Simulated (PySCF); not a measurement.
PySCF input for trifluorosilylmethanol (CH3F3OSi), SMILES OC[Si](F)(F)F, PBE/def2-TZVP. Coordinates come from a B3LYP-D3(BJ)/def2-SVP optimisation. The values are those of a single conformer.

```python
import numpy as np
from pyscf import gto, scf, dft, lo
from pyscf.data import radii
from pyscf.prop.polarizability import rks as pol

mol = gto.M(
    atom='''
    O    -2.27161540    0.34855394   -0.03071804
    C    -1.33812068   -0.70693157    0.14413926
    Si    0.40777219   -0.07291777   -0.02345801
    F     0.81879130    0.28443587   -1.53342419
    F     1.50242441   -1.10770811    0.53878986
    F     0.52430026    1.28579876    0.83670487
    H    -2.12025925    1.00663434    0.66166751
    H    -1.45921745   -1.24018503    1.10967932
    H    -1.53733054   -1.45518145   -0.64066072
    ''',
    basis='def2-TZVP',
    charge=0,
    spin=0,
    max_memory=1600,
    verbose=4,
)
mf = dft.RKS(mol, xc='pbe').density_fit(auxbasis='def2-universal-jkfit')
mf.grids.level = 3
mf.conv_tol = 1e-10
mf.max_cycle = 100
mf.kernel()
mf.analyze()

# [left out here: the lines that compute and print the populations, bond orders and multipoles]
```

Output:

```
[...]
MO #139 energy= 3.29267612497497   occ= 0
MO #140 energy= 3.31679413372281   occ= 0
MO #141 energy= 3.41395272958495   occ= 0
MO #142 energy= 3.44192053136608   occ= 0
MO #143 energy= 3.48060573090155   occ= 0
MO #144 energy= 3.51174063499425   occ= 0
MO #145 energy= 3.64153647244573   occ= 0
MO #146 energy= 3.64740211267196   occ= 0
MO #147 energy= 3.76437004227963   occ= 0
MO #148 energy= 3.89889998730996   occ= 0
MO #149 energy= 3.95871328936487   occ= 0
MO #150 energy= 3.96278064403366   occ= 0
MO #151 energy= 4.07383476312675   occ= 0
MO #152 energy= 4.13416705524082   occ= 0
MO #153 energy= 4.42677693617617   occ= 0
MO #154 energy= 5.0853543990326    occ= 0
MO #155 energy= 5.17258844975431   occ= 0
MO #156 energy= 5.2931183338933    occ= 0
MO #157 energy= 5.53691621032841   occ= 0
MO #158 energy= 5.56799525743051   occ= 0
MO #159 energy= 5.73091699818325   occ= 0
MO #160 energy= 6.07508379419192   occ= 0
MO #161 energy= 6.07590600790275   occ= 0
MO #162 energy= 6.0981019775798    occ= 0
MO #163 energy= 6.164458606903     occ= 0
MO #164 energy= 6.29284935477573   occ= 0
MO #165 energy= 6.50383654429084   occ= 0
MO #166 energy= 6.5637124563392    occ= 0
MO #167 energy= 6.66758610056173   occ= 0
MO #168 energy= 6.68704194959258   occ= 0
MO #169 energy= 6.68854904604047   occ= 0
MO #170 energy= 6.70090221510538   occ= 0
MO #171 energy= 6.7011220764195    occ= 0
MO #172 energy= 6.70191605767697   occ= 0
MO #173 energy= 6.70312269002528   occ= 0
MO #174 energy= 6.70391641433293   occ= 0
MO #175 energy= 6.70966159975861   occ= 0
MO #176 energy= 6.72995728042746   occ= 0
MO #177 energy= 6.73148038804787   occ= 0
MO #178 energy= 6.73839139070189   occ= 0
MO #179 energy= 6.76336532293253   occ= 0
MO #180 energy= 6.76915803146733   occ= 0
MO #181 energy= 6.77866529729313   occ= 0
MO #182 energy= 6.78218380376731   occ= 0
MO #183 energy= 6.79633493979665   occ= 0
MO #184 energy= 6.80121952330395   occ= 0
MO #185 energy= 6.80737793030419   occ= 0
MO #186 energy= 6.93328837286467   occ= 0
MO #187 energy= 6.96073135610473   occ= 0
MO #188 energy= 7.12339728906946   occ= 0
MO #189 energy= 7.13085365864444   occ= 0
MO #190 energy= 8.07584899998746   occ= 0
MO #191 energy= 8.1073291884433    occ= 0
MO #192 energy= 8.11378751276909   occ= 0
MO #193 energy= 8.17798219582084   occ= 0
MO #194 energy= 8.18227323737031   occ= 0
MO #195 energy= 8.21086672688629   occ= 0
MO #196 energy= 8.39156602997534   occ= 0
MO #197 energy= 8.42194217485629   occ= 0
MO #198 energy= 8.43039306995955   occ= 0
MO #199 energy= 8.43804476210524   occ= 0
MO #200 energy= 8.45453482728876   occ= 0
MO #201 energy= 8.4789333932685    occ= 0
MO #202 energy= 8.48912764773561   occ= 0
MO #203 energy= 8.67072849657506   occ= 0
MO #204 energy= 8.67170564145551   occ= 0
MO #205 energy= 11.6382137699651   occ= 0
MO #206 energy= 21.954169999028    occ= 0
MO #207 energy= 43.299994442836    occ= 0
MO #208 energy= 56.3919458330298   occ= 0
MO #209 energy= 56.4474157340285   occ= 0
MO #210 energy= 56.4495731803473   occ= 0
 ** Mulliken pop on meta-lowdin orthogonal AOs  **
 ** Mulliken pop  **
pop of  0 O 1s            1.99993
pop of  0 O 2s            1.64388
pop of  0 O 3s            0.00471
pop of  0 O 4s            0.00060
pop of  0 O 5s            0.00005
pop of  0 O 2px           1.68846
pop of  0 O 2py           1.42232
pop of  0 O 2pz           1.71020
pop of  0 O 3px           0.00528
pop of  0 O 3py           0.00694
pop of  0 O 3pz           0.00498
pop of  0 O 4px           0.00020
pop of  0 O 4py           0.00010
pop of  0 O 4pz           0.00026
pop of  0 O 3dxy          0.00227
pop of  0 O 3dyz          0.00281
pop of  0 O 3dz^2         0.00233
pop of  0 O 3dxz          0.00270
pop of  0 O 3dx2-y2       0.00103
pop of  0 O 4dxy          0.00011
pop of  0 O 4dyz          0.00014
pop of  0 O 4dz^2         0.00012
pop of  0 O 4dxz          0.00023
pop of  0 O 4dx2-y2       0.00006
pop of  0 O 4f-3          0.00014
pop of  0 O 4f-2          0.00008
pop of  0 O 4f-1          0.00030
pop of  0 O 4f+0          0.00006
pop of  0 O 4f+1          0.00003
pop of  0 O 4f+2          0.00019
pop of  0 O 4f+3          0.00013
pop of  1 C 1s            1.99986
pop of  1 C 2s            1.05586
pop of  1 C 3s            0.00328
pop of  1 C 4s            0.00269
pop of  1 C 5s            0.00028
pop of  1 C 2px           1.06434
pop of  1 C 2py           0.97975
pop of  1 C 2pz           1.15238
pop of  1 C 3px           0.00445
pop of  1 C 3py           0.00364
pop of  1 C 3pz           0.00358
pop of  1 C 4px           0.00195
pop of  1 C 4py           0.00068
pop of  1 C 4pz           0.00048
pop of  1 C 3dxy          0.00217
pop of  1 C 3dyz          0.00255
pop of  1 C 3dz^2         0.00185
pop of  1 C 3dxz          0.00188
pop of  1 C 3dx2-y2       0.00559
pop of  1 C 4dxy          0.00048
pop of  1 C 4dyz          0.00026
pop of  1 C 4dz^2         0.00030
pop of  1 C 4dxz          0.00061
pop of  1 C 4dx2-y2       0.00041
pop of  1 C 4f-3          0.00048
pop of  1 C 4f-2          0.00005
pop of  1 C 4f-1          0.00100
pop of  1 C 4f+0          0.00019
pop of  1 C 4f+1          0.00020
pop of  1 C 4f+2          0.00012
pop of  1 C 4f+3          0.00039
pop of  2 Si 1s           1.99998
pop of  2 Si 2s           1.99957
pop of  2 Si 3s           0.80067
pop of  2 Si 4s           0.01188
pop of  2 Si 5s           0.00079
pop of  2 Si 2px          1.99981
pop of  2 Si 2py          1.99980
pop of  2 Si 2pz          1.99980
pop of  2 Si 3px          0.57622
pop of  2 Si 3py          0.45862
pop of  2 Si 3pz          0.42944
pop of  2 Si 4px          0.01560
pop of  2 Si 4py          0.01402
pop of  2 Si 4pz          0.01475
pop of  2 Si 5px          0.00203
pop of  2 Si 5py          0.00251
pop of  2 Si 5pz          0.00266
pop of  2 Si 6px          0.00021
pop of  2 Si 6py          0.00024
pop of  2 Si 6pz          0.00025
pop of  2 Si 3dxy         0.01335
pop of  2 Si 3dyz         0.01440
pop of  2 Si 3dz^2        0.01399
pop of  2 Si 3dxz         0.01201
pop of  2 Si 3dx2-y2      0.01278
pop of  2 Si 4dxy         0.00477
pop of  2 Si 4dyz         0.00509
pop of  2 Si 4dz^2        0.00525
pop of  2 Si 4dxz         0.00421
pop of  2 Si 4dx2-y2      0.00454
pop of  2 Si 4f-3         0.00095
pop of  2 Si 4f-2         0.00113
pop of  2 Si 4f-1         0.00213
pop of  2 Si 4f+0         0.00106
pop of  2 Si 4f+1         0.00085
pop of  2 Si 4f+2         0.00052
pop of  2 Si 4f+3         0.00125
pop of  3 F 1s            1.99995
pop of  3 F 2s            1.84323
pop of  3 F 3s            0.00220
pop of  3 F 4s            0.00051
pop of  3 F 5s            0.00007
pop of  3 F 2px           1.90302
pop of  3 F 2py           1.90272
pop of  3 F 2pz           1.79266
pop of  3 F 3px           0.00196
pop of  3 F 3py           0.00136
pop of  3 F 3pz           0.00042
pop of  3 F 4px           0.00021
pop of  3 F 4py           0.00021
pop of  3 F 4pz           0.00111
pop of  3 F 3dxy          0.00031
pop of  3 F 3dyz          0.00227
pop of  3 F 3dz^2         0.00404
pop of  3 F 3dxz          0.00232
pop of  3 F 3dx2-y2       0.00028
pop of  3 F 4dxy          0.00006
pop of  3 F 4dyz          0.00040
pop of  3 F 4dz^2         0.00075
pop of  3 F 4dxz          0.00040
pop of  3 F 4dx2-y2       0.00005
pop of  3 F 4f-3          0.00000
pop of  3 F 4f-2          0.00002
pop of  3 F 4f-1          0.00008
pop of  3 F 4f+0          0.00012
pop of  3 F 4f+1          0.00009
pop of  3 F 4f+2          0.00002
pop of  3 F 4f+3          0.00000
pop of  4 F 1s            1.99995
pop of  4 F 2s            1.84418
pop of  4 F 3s            0.00236
pop of  4 F 4s            0.00052
pop of  4 F 5s            0.00007
pop of  4 F 2px           1.85246
pop of  4 F 2py           1.85600
pop of  4 F 2pz           1.89355
pop of  4 F 3px           0.00148
pop of  4 F 3py           0.00106
pop of  4 F 3pz           0.00121
pop of  4 F 4px           0.00061
pop of  4 F 4py           0.00065
pop of  4 F 4pz           0.00030
pop of  4 F 3dxy          0.00307
pop of  4 F 3dyz          0.00143
pop of  4 F 3dz^2         0.00118
pop of  4 F 3dxz          0.00162
pop of  4 F 3dx2-y2       0.00178
pop of  4 F 4dxy          0.00058
pop of  4 F 4dyz          0.00026
pop of  4 F 4dz^2         0.00022
pop of  4 F 4dxz          0.00029
pop of  4 F 4dx2-y2       0.00029
pop of  4 F 4f-3          0.00007
pop of  4 F 4f-2          0.00008
pop of  4 F 4f-1          0.00003
pop of  4 F 4f+0          0.00004
pop of  4 F 4f+1          0.00003
pop of  4 F 4f+2          0.00002
pop of  4 F 4f+3          0.00007
pop of  5 F 1s            1.99995
pop of  5 F 2s            1.84535
pop of  5 F 3s            0.00238
pop of  5 F 4s            0.00049
pop of  5 F 5s            0.00007
pop of  5 F 2px           1.91383
pop of  5 F 2py           1.81953
pop of  5 F 2pz           1.87383
pop of  5 F 3px           0.00238
pop of  5 F 3py           0.00069
pop of  5 F 3pz           0.00110
pop of  5 F 4px           0.00016
pop of  5 F 4py           0.00090
pop of  5 F 4pz           0.00047
pop of  5 F 3dxy          0.00145
pop of  5 F 3dyz          0.00331
pop of  5 F 3dz^2         0.00127
pop of  5 F 3dxz          0.00059
pop of  5 F 3dx2-y2       0.00225
pop of  5 F 4dxy          0.00025
pop of  5 F 4dyz          0.00062
pop of  5 F 4dz^2         0.00023
pop of  5 F 4dxz          0.00010
pop of  5 F 4dx2-y2       0.00042
pop of  5 F 4f-3          0.00005
pop of  5 F 4f-2          0.00004
pop of  5 F 4f-1          0.00007
pop of  5 F 4f+0          0.00004
pop of  5 F 4f+1          0.00000
pop of  5 F 4f+2          0.00010
pop of  5 F 4f+3          0.00003
pop of  6 H 1s            0.64051
pop of  6 H 2s            0.00748
pop of  6 H 3s            0.00617
pop of  6 H 2px           0.00153
pop of  6 H 2py           0.00105
pop of  6 H 2pz           0.00137
pop of  7 H 1s            0.86723
pop of  7 H 2s            0.00415
pop of  7 H 3s            0.00272
pop of  7 H 2px           0.00024
pop of  7 H 2py           0.00027
pop of  7 H 2pz           0.00063
pop of  8 H 1s            0.84051
pop of  8 H 2s            0.00461
pop of  8 H 3s            0.00282
pop of  8 H 2px           0.00017
pop of  8 H 2py           0.00031
pop of  8 H 2pz           0.00045
 [note: PySCF takes these on meta-Lowdin orbitals]
 ** Mulliken atomic charges  **
charge of    0O =     -0.50063
charge of    1C =     -0.29172
charge of    2Si =      1.57285
charge of    3F =     -0.46086
charge of    4F =     -0.46547
charge of    5F =     -0.47192
charge of    6H =      0.34189
charge of    7H =      0.12475
charge of    8H =      0.15113
Dipole moment(X, Y, Z, Debye): -1.13865, -0.73588,  1.20335
Mulliken charges [-0.395  -0.1822  0.8147 -0.2609 -0.2675 -0.2749  0.309   0.1224  0.1345] spin [0. 0. 0. 0. 0. 0. 0. 0. 0.]
lowdin charges [-0.0144 -0.4628 -0.1208  0.0536  0.048   0.0419  0.1757  0.1327  0.1461] spin [0. 0. 0. 0. 0. 0. 0. 0. 0.]
meta_lowdin charges [-0.5006 -0.2917  1.5728 -0.4609 -0.4655 -0.4719  0.3419  0.1247  0.1511] spin [0. 0. 0. 0. 0. 0. 0. 0. 0.]
IAO charges [-0.5263 -0.401   1.738  -0.4967 -0.5019 -0.507   0.3612  0.1521  0.1814] spin [0. 0. 0. 0. 0. 0. 0. 0. 0.]
bond order O1-C2: Mayer 1.025, Wiberg (Lowdin) 1.610
bond order O1-Si3: Mayer 0.088, Wiberg (Lowdin) 0.169
bond order C2-Si3: Mayer 1.028, Wiberg (Lowdin) 1.110
bond order Si3-F4: Mayer 1.181, Wiberg (Lowdin) 1.751
bond order Si3-F5: Mayer 1.172, Wiberg (Lowdin) 1.744
bond order Si3-F6: Mayer 1.147, Wiberg (Lowdin) 1.720
bond order O1-H7: Mayer 0.889, Wiberg (Lowdin) 1.018
bond order C2-H8: Mayer 0.913, Wiberg (Lowdin) 0.872
bond order C2-H9: Mayer 0.926, Wiberg (Lowdin) 0.867
dipole / D [-1.1386 -0.7359  1.2034] traceless quadrupole (Buckingham) / D A [[-4.0918  1.1008 -4.0519]
 [ 1.1008  3.274   2.2224]
 [-4.0519  2.2224  0.8178]]
ESP charges [-0.4925 -0.1487  0.7154 -0.2254 -0.2458 -0.2365  0.3874  0.0927  0.1534]
Isotropic polarizability 39.4349496996
Polarizability anisotropy 5.89634981364
```

Self-consistency was reached.

Cost: around 90 core-seconds (rough).
